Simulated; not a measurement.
Geometry optimisation, RHF/def2-SVP.

Input file:

```yaml
crystal:
  periodic: [false, false, false]
  atoms:
    - { symbol: C, position_ang: [-0.2768, 1.3874, -0.056] }
    - { symbol: "N", position_ang: [-0.0591, 0.542, 0.8235] }
    - { symbol: Si, position_ang: [0.3065, -1.041, 0.223] }
    - { symbol: Cl, position_ang: [-1.1869, -1.8474, -0.7457] }
    - { symbol: H, position_ang: [-0.3213, 1.2568, -1.1791] }
    - { symbol: H, position_ang: [-0.21067, 1.18858, 1.62385] }
    - { symbol: H, position_ang: [1.4721, -0.9168, -0.7385] }
    - { symbol: H, position_ang: [0.7414, -1.9085, 1.362] }
basis:
  gaussian: { orbitals: def2-SVP }
hamiltonian:
  xc: hf
relax:
  f_tol: 0.02
  max_steps: 50
output:
  orbitals: {}
```

Run as:

```bash
$ dft run input.yaml --threads 1 --pin off --max-ram 2048MiB --backend cpu --events-out ev --progress --plain --runs-dir out
```

Where does it end, and by what steps?

The run converged. After 14 steps the energy has fallen by 1.645 eV; H5 moved furthest, 0.65 Å.

```
step  energy less start (eV)  largest force component (eV/Å)  accepted
   0                  0.0000                           6.870       yes
   1                 -1.1788                           1.967       yes
   2                 -1.4619                           1.402       yes
   3                 -1.5395                           0.938       yes
   4                 -1.5922                           0.554       yes
   5                 -1.6211                           0.252       yes
   6                 -1.6294                           0.093       yes
   7                 -1.6327                           0.091       yes
   8                 -1.6350                           0.228       yes
   9                 -1.6405                           0.108       yes
  10                 -1.6427                           0.039       yes
  11                 -1.6430                           0.136       yes
  12                 -1.6440                           0.099       yes
  13                 -1.6442                           0.049       yes
  14                 -1.6448                           0.018       yes
```

```xyz
8
Properties=species:S:1:pos:R:3
C -0.165 1.708 -0.066
N -0.207 0.589 0.643
Si 0.316 -1.031 0.185
Cl -1.309 -2.198 -0.335
H 0.281 1.457 -1.043
H -0.608 0.698 1.561
H 1.199 -0.897 -0.978
H 0.959 -1.665 1.344
```

Whether the end is a true minimum wasn't checked by a vibrational analysis.

Run time: 29 s on 1 CPU thread of a shared host.
